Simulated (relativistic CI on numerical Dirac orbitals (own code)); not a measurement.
**What each ingredient does to the levels of Cf LXXXII**

Base calculation: Dirac-Coulomb-Breit CI, orbitals from a KLI potential per configuration, model QED, unscaled Slater integrals.

CI space (outside the closed core [Ne]): 3s2.3p5, 3s2.3p4.3d, 3s.3p6, 3s.3p5.3d, 3s.3p4.3d2, 3p6.3d, 3s2.3p3.3d.4p, 3s2.3p4.4s, 3s.3p4.3d.4s, 3s2.3p4.4p, 3p6.4s, 3s2.3p4.4d, 3s2.3p3.3d.4s, 3s2.3p2.3d2.4s, 3s.3p3.3d2.4s, 3s2.3p2.3d.4s2, 3s2.3p2.3d.4s.4p, 3s2.3p2.3d.4s.4d. Double excitations out of closed p, d and f shells are left out; levels of such configurations are missing from the list, as are those of other unlisted configurations, and high levels can miss mixing partners.

Variants: (1) valence Slater integrals scaled by 0.9; (2) QED terms removed; (3) only the first 3 configurations. Shifts of the energy above 3s2.3p5 2P°_3/2, in eV, for the lowest level and the first level of each name with at least 55 % of one term (blank where a level changes its place among those of its configuration and J or its character, or is not in the variant):

```tsv
Level	Base	Δ(1)	Δ(2)	Δ(3)
3s2.3p5 2P°_3/2	0.00	0.00	0.00	0.00
3s2.3p4.3d 4F_9/2	629.56	+1.74	+2.77	+0.58
3s2.3p4.3d 2P_1/2	643.71	+0.79	+2.79	+2.07
3s2.3p4.3d 2D_5/2	672.91	-2.24	+2.78	+1.05
3s2.3p5 2P°_1/2	1415.19	+0.37	-0.10	+1.50
3s.3p6 2S_1/2	1711.13	+6.21	+8.40	+5.00
3s2.3p4.3d 4D_1/2	1736.53	+4.33	+4.54	+2.82
3s2.3p4.3d 2G_7/2	1758.59	+1.61	+3.27	+1.46
3s2.3p4.3d 2G_9/2	2048.27	+1.31	+2.65	+1.73
3s.3p5.3d 4P°_1/2	2057.07	+4.98	+15.49	
3s.3p5.3d 2P°_1/2	2129.26	-2.36	+15.46	
3s.3p5.3d 2F°_5/2	2130.78	-2.54	+15.49	
3s.3p5.3d 2D°_3/2	2135.96	-2.80	+15.49	
3s.3p5.3d 4F°_9/2	2350.04	+3.84	+14.87
```

At this charge energies of transitions that change n are usually good to better than 1 %, and those within a shell (Δn = 0) to a few per cent.

Ionisation energy from the two ground configurations alone: base 11463.7 eV; QED terms removed 11466.5 eV. The NIST ASD value (theoretical) is 11470 eV.

LS names give the leading component of a level, which can be under half, so a name can repeat, a term be missing and a line seem to break the LS rules.

Run times: 4 timed runs behind this needed 0.05 to 0.86 s of wall time each, on one thread of Intel Xeon 6975P-C (Granite Rapids). The hosts were shared, so the times are rough.
